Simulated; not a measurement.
The first iterations of a band of C$_{2}$H$_{4}$OSi (8 atoms, charge 0, multiplicity 1).

The calculation used RKS revPBE-D4/def2-SVP.

```
movable images  : 5
climbing image  : yes
spring          : 5.0 eV/Å²
optimiser       : quadratic models (default)
start path      : IDPP
force threshold : 0.05 eV/Å
iteration limit : 60
end points      : relaxed
```

Image 0:

```xyz
8
Properties=species:S:1:pos:R:3
O -0.251 0.492 2.240
C -0.239 0.313 1.046
C 0.588 0.687 -0.137
Si -0.500 -0.896 -0.447
H 1.680 0.839 -0.034
H 0.104 1.490 -0.734
H -1.457 -0.743 -1.594
H 0.168 -2.239 -0.395
```

Image 6:

```xyz
8
Properties=species:S:1:pos:R:3
O -0.250 0.490 2.239
C -0.239 0.311 1.045
C 0.587 0.689 -0.138
Si -0.497 -0.897 -0.448
H 1.679 0.840 -0.034
H 0.103 1.493 -0.733
H 0.168 -2.241 -0.397
H -1.459 -0.743 -1.591
```

| iteration | highest image above the first end (eV) | largest band force component (eV/Å) |
| --- | --- | --- |
| 1 | 2.787 | 2.764 |
| 2 | 2.005 | 1.686 |
| 3 | 2.052 | 1.031 |
| 4 | 1.926 | 1.180 |
| 5 | 1.788 | 1.046 |
| 6 | 1.637 | 1.031 |
| 7 | 1.193 | 1.251 |
| 8 | 0.776 | 1.320 |
| 9 | 0.691 | 0.904 |
| 10 | 0.644 | 0.489 |

Question: Does the band converge within its limit, and where does its top end?

Answer: The run converged. It ended after 32 iterations with the highest image 0.596 eV above the first end. A vibrational analysis at the climbing image gives one clearly imaginary mode, 118i cm⁻¹: a first-order saddle point.

Time of the run: 5.4 min on 1 thread of Arm Neoverse V1, on a shared host, peak memory 0.14 GiB.
